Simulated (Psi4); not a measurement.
The Psi4 input:
```
memory 2 GB

molecule mol {
1 2
  C    -0.133637   -1.417541   -0.605264
  C    -0.065112   -0.064440    0.045862
  C    -0.372595    1.109740   -0.960778
  C     1.401686    0.332935    0.466772
  O    -0.860782    0.112973    1.131328
  H     0.529901   -1.478869   -1.463337
  H     0.141098   -2.207648    0.097301
  H    -1.148631   -1.642986   -0.940387
  H    -0.323475    2.076474   -0.466976
  H     0.315942    1.080076   -1.797742
  H    -1.399245    0.945577   -1.292093
  H     2.059641    0.316660   -0.394798
  H     1.703287   -0.412756    1.204140
  H     1.425604    1.310702    0.940297
  H    -1.399921   -0.655182    1.383422
}

set basis def2-tzvp
set reference uhf
set freeze_core true

energy('mp2')
print_variables()
```

Question: What is the computed nuclear repulsion energy (Psi4 1.11 with MP2/def2-TZVP)?

Answer: 200.2782 Eh

Question: Estimate the MP2 correlation energy that MP2/def2-TZVP returns for this input.

Answer: -0.8916 Eh

Question: Give the number of basis functions at the level MP2/def2-TZVP.

Answer: 215

Question: Estimate the SCF-reference <S^2> that MP2/def2-TZVP returns for this input.

Answer: 0.776

Question: What total energy does MP2/def2-TZVP give?

Answer: -232.7979 Eh

These values belong to the state on which the SCF converged, which isn't shown to be the lowest.
